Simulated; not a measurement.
The numbers below are computed, except where a source is named.
Fr24+, configuration [Kr] 4d10 4f14 5s2 5p1.

Level of theory: scalar-relativistic Kohn-Sham, exchange-only LDA, spin-polarised, spherical densities, point nucleus; open shells are filled with parallel spins first (spin-orbit coupling, left out, can overturn this in heavy ions) (a radial shooting solver on a logarithmic mesh with Libxc functionals).

Energy parts (Ry):
total: -48012.2284
kinetic: 55386.3800
electron-nucleus: -117879.1037
Hartree: 15249.7308
exchange: -769.2355

Orbitals (lengths in bohr, moments of r in powers of bohr; r(max) is where P^2 peaks; r(90%) holds 90 % of the orbital's charge):
orbital  occ.  eigenvalue (Ry)      <r>      <r^2>  r(90%)    r(max)
1s up       1        -7494.082  0.01480  0.0003054  0.0273  0.008949
1s down     1        -7494.060  0.01480  0.0003054  0.0273  0.008949
2s up       1        -1407.606  0.06220   0.004596  0.0969   0.05252
2s down     1        -1407.592  0.06220   0.004596  0.0969   0.05252
2p up       3        -1196.811  0.05718   0.004004  0.0934   0.04426
2p down     3        -1196.793  0.05718   0.004004  0.0934   0.04426
3s up       1        -379.8743   0.1604    0.02944   0.235    0.1482
3s down     1        -379.8597   0.1604    0.02944   0.235    0.1482
3p up       3        -320.4665   0.1634    0.03097   0.244    0.1496
3p down     3        -320.4506   0.1634    0.03097   0.244    0.1497
3d up       5        -264.6572   0.1482    0.02566   0.229    0.1219
3d down     5        -264.6419   0.1482    0.02566   0.229    0.1219
4s up       1        -123.8592   0.3483     0.1368   0.498    0.3306
4s down     1        -123.8328   0.3482     0.1367   0.498    0.3306
4p up       3        -104.2683   0.3721     0.1570   0.537    0.3505
4p down     3        -104.2377   0.3719     0.1569   0.537    0.3505
4d up       5        -83.13542   0.3855     0.1708   0.570    0.3537
4d down     5        -83.09914   0.3853     0.1705   0.569    0.3536
4f up       7        -60.20431   0.3828     0.1710   0.592    0.3092
4f down     7        -60.16320   0.3823     0.1704   0.591    0.3091
5s up       1        -55.28353   0.6903     0.5300   0.963    0.6741
5s down     1        -55.09050   0.6893     0.5286   0.962    0.6731
5p up       1        -48.44854   0.7471     0.6225    1.05    0.7313
5p down     0        -48.23555   0.7463     0.6214    1.04    0.7302

The highest occupied level is 5p up at -659.18 eV. Summed over all electrons, <r^2> = 7.528 bohr^2, which gives a Langevin (diamagnetic) susceptibility term of -5.96 x 10^-6 cm^3/mol. The density falls to 0.001 e/bohr^3 at r = 1.53 bohr. Spin moment in Bohr magnetons: 1. For comparison, the ionisation energy in NIST's Atomic Spectra Database is 720 eV (theoretical). In exact Kohn-Sham theory the highest level is minus the ionisation energy, but local and semilocal functionals leave it too shallow, through self-interaction and a potential that decays too fast; potentials with the right tail come closer.

The run behind this took 0.28 s (wall time) on one thread (processor not recorded).
